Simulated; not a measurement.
Match the barriers

Saddle point of CH7BOS, closed shell (BH₃S ([BH2][SH]) + CH₄O ([CH3][OH]) → CH₅BO ([BH2][O][CH3]) + H₂S; bonds formed: S2–H5; dative contacts that become bonds: B1–O6; bonds broken: B1–S2, H5–O6), PBE0-D4/def2-TZVP structure:

B1  (0.209, -0.730, -0.738)
S2  (2.106, -0.700, 0.061)
H3  (0.291, -0.742, -1.933)
H4  (-0.343, -1.649, -0.192)
H5  (1.119, 0.413, 0.370)
O6  (-0.140, 0.615, -0.152)
C7  (-1.260, 0.677, 0.708)
H8  (2.693, 0.016, -0.912)
H9  (-1.165, -0.029, 1.541)
H10  (-1.341, 1.693, 1.096)
H11  (-2.170, 0.436, 0.151)
(Å)

Program: an electronic-structure code. Basis: def2-TZVPP, with def2-QZVPP for the basis limit. Cores are frozen in the correlated methods. Extrapolation: Hartree–Fock as exp(−7.88 √X), correlation as X^−2.97. Four methods, as single points on the PBE0-D4 structures, gave these electronic barriers from the start structure: 50.2, 59.5, 70.2, 115.4 kJ/mol.

The methods were, in alphabetical order, HF, MP2, PBE-D4, r2SCAN-D4. Which gave which? (A judgement: the text doesn't fix the answer.)

Computed: PBE-D4 50.2; r2SCAN-D4 59.5; MP2 70.2; HF 115.4 kJ/mol. For comparison, CCSD(T) at an estimated basis limit (MP2 extrapolated from triple and quadruple zeta, plus CCSD(T) − MP2 in triple zeta) gives 76.4 kJ/mol.

No T1 diagnostic of these runs exceeds 0.013.

Labels in which every atom is bracketed show which atoms are joined, not bond orders.

For scale, one of the runs: CCSD(T)/def2-TZVPP, 233 basis functions, launched by `dft run in.yaml --threads 4 --pin off --events-out ev --progress --plain --max-ram 9574MiB`. Time: 2.2 min of wall clock on 4 CPU threads of an Arm Neoverse N1; the host was shared. Peak host memory: 4.2 GiB.
